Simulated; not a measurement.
Species: Og I. Configuration: [Rn] 5f14 6d10 7s2 7p6 (a chosen configuration; the ground configuration is not known).

All-electron calculation, non-relativistic Kohn-Sham, OLYP, spin-unpolarised, spherical densities, point nucleus; relativity is left out, which matters for an element this heavy. Program: a radial shooting solver on a logarithmic mesh with Libxc functionals.

Energy parts (eV):
part                       energy
total                 -1261129.80
kinetic                1260972.20
electron-nucleus      -2983558.64
Hartree                 479618.92
exchange-correlation    -18162.28

Orbitals (lengths in bohr, moments of r in powers of bohr):
orbital  occ.  eigenvalue (eV)       <r^4>      <r^2>
1s          2        -168435.2   1.201e-07  0.0002186
2s          2        -30766.00  0.00001807   0.003296
2p          6        -30005.02  0.00001105   0.002405
3s          2        -8464.734   0.0005387    0.01914
3p          6        -8071.597   0.0004561    0.01726
3d         10        -7336.778   0.0002770    0.01278
4s          2        -2483.559    0.008761    0.07917
4p          6        -2286.695    0.008580    0.07762
4d         10        -1916.030    0.007920    0.07290
4f         14        -1391.822    0.006070    0.06080
5s          2        -659.5015      0.1159     0.2906
5p          6        -570.5267      0.1271     0.3025
5d         10        -407.3508      0.1563     0.3300
5f         14        -193.2131      0.2466     0.3977
6s          2        -132.8477       1.814      1.148
6p          6        -100.1445       2.353      1.296
6d         10         -45.4872       4.790      1.792
7s          2         -14.7469       56.51      6.205
7p          6          -7.1658       124.2      8.836

The highest occupied level is 7p at -7.166 eV. Virial ratio -V/T = 2.00012. The electron density at the nucleus is 1.195e+06 e/bohr^3.

The run behind this took 0.14 s of wall time on one thread (processor not recorded).
